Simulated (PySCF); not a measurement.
From one molecule to another.

First species: C₆H₉N.
Cartesian coordinates in Å at the GFN2-xTB level; atoms count from 1:
```
atom  x, y, z in Å
N1     2.7468    0.6256   -1.5667
C2     1.9982    0.4696   -0.7162
C3     1.0339    0.2669    0.3351
C4    -0.1565    1.2404    0.1741
C5    -1.2690    0.3860   -0.4277
C6    -1.0808   -0.9592    0.2664
C7     0.4355   -1.1594    0.2500
H8     1.5440    0.4303    1.2892
H9     0.1002    2.0960   -0.4503
H10   -0.4589    1.6101    1.1547
H11   -2.2560    0.8143   -0.2600
H12   -1.1156    0.2741   -1.5024
H13   -1.4422   -0.8971    1.2946
H14   -1.6068   -1.7700   -0.2346
H15    0.7397   -1.6300   -0.6871
H16    0.7800   -1.7887    1.0694
```

Second species: C5H9FOS.
Numbering: `[CH3:1][S:2]/[C:3](=[CH:4]\[F:5])[C@@H:6]([CH3:7])[OH:8]` (hydrogens: H9, H10, H11 on C1; H12 on C4; H13 on C6; H14, H15, H16 on C7; H17 on O8)

Cartesian coordinates in Å at the GFN2-xTB level; atoms count from 1:
```
atom  x, y, z in Å
C1     2.708    0.185    0.437
S2     1.200   -0.792    0.192
C3    -0.058    0.410   -0.125
C4     0.108    1.656   -0.549
F5     1.291    2.221   -0.865
C6    -1.455   -0.105    0.173
C7    -1.772   -1.331   -0.684
O8    -1.607   -0.371    1.544
H9     3.441   -0.506    0.841
H10    3.056    0.588   -0.509
H11    2.509    0.981    1.147
H12   -0.709    2.348   -0.687
H13   -2.176    0.692   -0.041
H14   -2.776   -1.682   -0.458
H15   -1.062   -2.128   -0.471
H16   -1.711   -1.079   -1.739
H17   -0.993   -1.077    1.783
```

Levels: wB97X-D/def2-SVPD for HOMO energy, LUMO energy, HOMO–LUMO gap and static isotropic polarisability; TDDFT wB97X-D/def2-SVPD for lowest singlet excitation; TDA wB97X-D/def2-SVPD for lowest triplet excitation (Tamm–Dancoff). Geometries: GFN2-xTB. Each species is one conformer at its optimised geometry, gas phase, non-relativistic unless stated. Electronic properties by PySCF.

Dipoles, sizes and rotational constants follow the conformer. The torsions of the flexible species, by atom-mapped SMILES:
- `[CH3:1][S:2]/[C:3](=[CH:4]\[F:5])[C@@H:6]([CH3:7])[OH:8]`: C1–S2–C3–C4 21°, S2–C3–C6–C7 -60°, H–O8–C6–C3 -63°

The conformers of `N#CC1CCCC1` aren't listed.

| property | column X | column Y |
| --- | --- | --- |
| HOMO energy | -8.25 eV | -10.95 eV |
| LUMO energy | 1.76 eV | 1.97 eV |
| HOMO–LUMO gap | 10.01 eV | 12.92 eV |
| lowest singlet excitation | 5.51 eV | 7.84 eV |
| lowest triplet excitation (Tamm–Dancoff) | 4.12 eV | 6.62 eV |
| static isotropic polarisability | 87.0 au | 69.8 au |

(1) Which column belongs to which species?

(2) How does each property change from the first species to the second?

Results:

(1) Column X is the second species and column Y the first. The first has 16 atoms and 52 electrons, the second 17 and 72.

(2) HOMO energy +2.70 eV; LUMO energy -0.21 eV; HOMO–LUMO gap -2.91 eV; lowest singlet excitation -2.33 eV; lowest triplet excitation (Tamm–Dancoff) -2.50 eV; static isotropic polarisability +17.2 au.

On the first: The 8 singlets span 7.84 to 9.56 eV, and their oscillator strengths add up to 0.07. The principal polarisabilities are 61.6, 65.9 and 81.8 au; their mean is the isotropic value.

On the second: S1 lies 4.50 eV below the HOMO–LUMO gap; its leading configuration is HOMO→LUMO, weight 0.71. In wavenumbers S1 is 44500 cm⁻¹ (1 eV = 8065.54 cm⁻¹).

Of two timed runs behind this (TDDFT wB97X-D/def2-SVPD; inputs of 16 to 17 atoms), the shorter took 57 s of wall time and the longer 70 s, on one thread of Arm Neoverse V1 (where recorded). Some hosts were shared, so the times are rough.
